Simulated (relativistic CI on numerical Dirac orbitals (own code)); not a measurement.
# Bk69+: q coefficients and field-shift factors

Method of calculation: Dirac-Coulomb-Breit CI, orbitals from a KLI potential per configuration, derivatives by finite differences, unscaled Slater integrals, QED left out (own radial code, finite nucleus).

Configurations in the expansion (outside the closed core [Ne] 3s2): 3p6.3d10, 3p6.3d9.4s, 3p6.3d9.4p, 3p6.3d9.4d, 3p5.3d10.4s, 3p6.3d9.4f, 3p5.3d10.4p, 3p6.3d8.4s2. Levels of other configurations are missing.

With x = (α/α₀)² − 1 an excitation energy changes as ω = ω₀ + qx; K = 2q/ω₀ is the relative enhancement. Terms are leading LS components, so labels can repeat. The field-shift factor is F = δν/δ⟨r²⟩ for the transition from the lowest level.

Lowest level 3p6.3d10 1S_0.

| Level | ω₀ (cm⁻¹) | q (cm⁻¹) | K | F (GHz/fm²) |
| --- | --- | --- | --- | --- |
| 3p6.3d9.4s 3D_3 | 24319828 | -6.985e+06 | -0.574 | 26400 |
| 3p6.3d9.4s 1D_2 | 24343997 | -6.977e+06 | -0.573 | 26400 |
| 3p6.3d9.4p 3P°_2 | 25639533 | -6.584e+06 | -0.514 | 4490 |
| 3p6.3d9.4p 3F°_3 | 25651197 | -6.587e+06 | -0.514 | 4470 |
| 3p6.3d9.4s 3D_1 | 26273708 | -4.969e+06 | -0.378 | 26600 |
| 3p6.3d9.4s 3D_2 | 26287165 | -4.968e+06 | -0.378 | 26600 |
| 3p6.3d9.4p 3F°_2 | 27589535 | -4.577e+06 | -0.332 | 4670 |
| 3p6.3d9.4p 3D°_1 | 27634892 | -4.559e+06 | -0.33 | 4670 |
| 3p6.3d9.4p 3F°_4 | 29164011 | -1.457e+06 | -0.0999 | 1050 |
| 3p6.3d9.4p 1D°_2 | 29181274 | -1.471e+06 | -0.101 | 1190 |
| 3p6.3d9.4p 1P°_1 | 29194886 | -1.473e+06 | -0.101 | 1230 |
| 3p6.3d9.4p 3D°_3 | 29224656 | -1.45e+06 | -0.0993 | 1050 |
| 3p5.3d10.4s 3P°_2 | 30816101 | -4.467e+06 | -0.29 | 26200 |
| 3p5.3d10.4s 1P°_1 | 30856892 | -4.39e+06 | -0.285 | 25800 |
| 3p6.3d9.4d 3P_1 | 30921834 | -1.366e+06 | -0.0883 | 1190 |
| 3p6.3d9.4d 3G_4 | 30986322 | -1.303e+06 | -0.0841 | 1100 |
| 3p6.3d9.4d 3D_2 | 31000735 | -1.328e+06 | -0.0857 | 1140 |
| 3p6.3d9.4d 3F_3 | 31034442 | -1.295e+06 | -0.0835 | 1100 |
| 3p6.3d9.4p 3P°_0 | 31082851 | 570000 | 0.0367 | 1250 |
| 3p6.3d9.4p 3F°_3 | 31133680 | 560300 | 0.036 | 1250 |
| 3p6.3d9.4p 3P°_1 | 31140327 | 403400 | 0.0259 | 2030 |
| 3p6.3d9.4p 3D°_2 | 31173770 | 461700 | 0.0296 | 1750 |
| 3p6.3d9.4d 1P_1 | 31657587 | -552700 | -0.0349 | 1170 |

At this charge energies of transitions that change n are usually good to better than 1 %, and those within a shell (Δn = 0) to a few per cent.
